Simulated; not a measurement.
Computed with an electronic-structure code on PBE0-D4/def2-TZVP structures; ΔE is electronic, products minus reactants. CBS: MP2 limit from def2 TZ/QZ plus the TZ coupled-cluster correction, frozen cores. This one scheme is used for every species. DFT in def2-TZVPP. B3LYP here is the variant with VWN-RPA as its local correlation; programs differ in this. Each species was taken in one conformer, which may not be the lowest.

`C=CB(C)[SiH3]` + HCl → `C=CB(C)Cl` + SiH₄  (cleavage of the B–Si bond)

Question: Is it downhill or uphill in electronic energy at CCSD(T)/CBS, and by how much? (Best estimate.)

Answer: the program gave: Downhill: ΔE = -29.6 kcal/mol.

Question: What do these levels give: PBE-D4, r2SCAN-D4, PBE0-D4, B3LYP-D4, B2PLYP, HF/def2-TZVPP, MP2/def2-TZVPP, CCSD/def2-TZVPP, CCSD(T)/def2-TZVPP, HF/def2-QZVPP, SCS-MP2/def2-QZVPP, MP2/CBS(def2)? (An estimate is asked.)

Answer: Computed: PBE-D4 -27.7, r2SCAN-D4 -30.0, PBE0-D4 -28.5, B3LYP-D4 -29.7, B2PLYP -31.1, HF/def2-TZVPP -33.3, MP2/def2-TZVPP -31.7, CCSD/def2-TZVPP -29.9, CCSD(T)/def2-TZVPP -29.8, HF/def2-QZVPP -33.1, SCS-MP2/def2-QZVPP -31.5, MP2/CBS(def2) -31.6 kcal/mol.

Largest T1 diagnostic among the species: 0.012.

The D4 term adds +0.8 kcal/mol with B3LYP and +0.5 kcal/mol with PBE0; it sums over pairs of atoms, weighted by their polarisabilities, and B3LYP, whose exchange is more repulsive, gets the larger term. From PBE to PBE0 (25 % exact exchange), in def2-TZVPP and without D4, ΔE moves by −0.8 kcal/mol.

Wall times of runs on species here (2 to 14 atoms): PBE-D4/def2-TZVPP single point (4 runs), 0.25 to 3.2 s each; r2SCAN-D4/def2-TZVPP single point (4 runs), 0.6 to 5.5 s each; PBE0-D4/def2-TZVP vibrational analysis (3 runs), 1.5 s to 2 min each; CCSD(T)/def2-TZVPP single point (4 runs), 0.25 s to 3.4 min each. They ran on 2 to 4 threads of Arm Neoverse V1 or Arm Neoverse V2 (where recorded). Some hosts were shared, so the times are rough. The program was a development build.
